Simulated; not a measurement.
Species: Am73+. Configuration: [Ar] 3d4. Method: Dirac Kohn-Sham, PBE, spin-unpolarised, spherical densities, finite nucleus; open shells are shared between the two j in proportion to 2j + 1; Fermi nuclear charge, rms radius 5.9048 fm; computed with a radial shooting solver on a logarithmic mesh with Libxc functionals.

Spin-orbit splittings of the eigenvalues, e(l+1/2) - e(l-1/2), with zeta = 2 splitting/(2l+1) and mean radii in bohr:

shell  occ.  splitting (eV)  zeta (eV)  <r> j=l-1/2  <r> j=l+1/2
2p        6            4545       3030      0.04309      0.05355
3p        6            1171      780.6       0.1254       0.1419
3d        4           245.0      98.01       0.1210       0.1258
4p        0           442.8      295.2       0.2515       0.2740

Run time: the run behind this took 0.07 s of wall time on one thread of Arm Neoverse V2. The host was shared, so the time is rough.
